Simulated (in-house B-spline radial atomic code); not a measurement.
**Binding energies in Am⁴⁶⁺**

NIST's tabulated ground configuration is [Kr] 4d10 4f3; each binding energy is the energy of the ion with one electron taken from that subshell, relaxed, less that of the parent. All numbers are computed (Dirac-Hartree-Fock, average of configuration; Fermi nucleus of rms radius 5.9048 fm) with a B-spline radial code for spherical atoms, not measured. Energies include first-order Breit, QED and recoil terms.

| subshell | X-ray name | binding energy (eV) | -ε (eV) | relaxation (eV) |
| --- | --- | --- | --- | --- |
| 1s | K | 127072 | 127975.9 | 78.8 |
| 2s | L1 | 25909.1 | 26063.1 | 36.3 |
| 2p1/2 | L2 | 25047.2 | 25207.6 | 42.2 |
| 2p3/2 | L3 | 20606 | 20708.0 | 35.7 |
| 3s | M1 | 8198.3 | 8237.1 | 12.4 |
| 3p1/2 | M2 | 7811.8 | 7851.1 | 13.8 |
| 3p3/2 | M3 | 6755.7 | 6781.1 | 11.3 |
| 3d3/2 | M4 | 6159.6 | 6183.7 | 14.1 |
| 3d5/2 | M5 | 5951.7 | 5972.0 | 13.2 |
| 4s | N1 | 3489.8 | 3500.0 | 2.3 |
| 4p1/2 | N2 | 3312.6 | 3322.6 | 2.5 |
| 4p3/2 | N3 | 2990.9 | 2996.8 | 1.9 |
| 4d3/2 | N4 | 2712.2 | 2717.1 | 2.2 |
| 4d5/2 | N5 | 2650.1 | 2653.9 | 2.0 |
| 4f | N6,7 | 2321.1 | 2324.0 | 2.5 |

Relaxation = -ε minus the binding energy without Breit, QED and recoil terms.

Question: What does it cost to remove two 4d5/2 electrons?

Answer: 5372.2 eV, which is 72.03 eV more than the two single binding energies together.

Question: What does it cost to remove both a 1s and a 4d5/2 electron?

Answer: 129820 eV, which is 99.21 eV more than the two single binding energies together.

Question: What does it cost to remove both a 3p1/2 and a 4d5/2 electron?

Answer: 10552 eV, which is 90.15 eV more than the two single binding energies together.

Timing: 21 timed runs behind this took 0.72 to 1.1 s of wall time each (median 1.1 s), on one thread (processor not recorded).
